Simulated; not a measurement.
Reading a saddle point

A first-order saddle point of BNH₂F₂, singlet, PBE0-D4/def2-TZVP, with one imaginary mode of 375i cm⁻¹:

```
atom    x (Å)    y (Å)    z (Å)
  B1  -0.4808   0.0052  -0.3889
  F2  -0.0922   1.2559   0.9546
  N3   0.5740  -0.6870  -0.0941
  H4   0.5960   0.5242   0.9172
  F5  -1.5720   0.4306  -0.9323
  H6   0.9752  -1.5289  -0.4565
```

Computed with an electronic-structure code (basis: def2-TZVPP and def2-QZVPP); correlated methods freeze the cores. Extrapolation: Hartree–Fock as exp(−7.88 √X), correlation as X^−2.97.

(1) Which contacts change along the imaginary mode, and what lies on either side? (A judgement: the text doesn't fix the answer.)

(2) Which side is lower, and how far does the saddle lie above each? (An estimate is asked for; the value comes from the calculation.)

The T1 diagnostic stays at or below 0.014.

Answers

(1) By the calculation: The step is BNH₂F₂ ([NH2][B]([F])[F]) → BNHF ([NH][B][F]) + HF, with the molecules in contact on both sides. Shortening one way: F2–H4; lengthening the same way: B1–F2, N3–H4.
```csv
pair,one side (Å),saddle (Å),other side (Å)
F2–H4,2.63,1.01,0.94
B1–F2,1.33,1.88,3.27
N3–H4,1.00,1.58,1.79
```

(2) The calculation gives: The side with B1–F2, N3–H4 short is lower by 307.4 kJ/mol; the saddle lies 347.3 kJ/mol above it and 39.9 kJ/mol above the other (CCSD(T) at an estimated basis limit (MP2 extrapolated from triple and quadruple zeta, plus CCSD(T) − MP2 in triple zeta); electronic energies).

Labels in which every atom is bracketed show which atoms are joined, not bond orders.

For scale, one of the runs: CCSD(T)/def2-TZVPP, 152 basis functions (an equivalent command: `dft run in.yaml --threads 2`). The run took 21 s on 2 CPU threads (shared host), with 1.1 GiB of host memory at its peak.
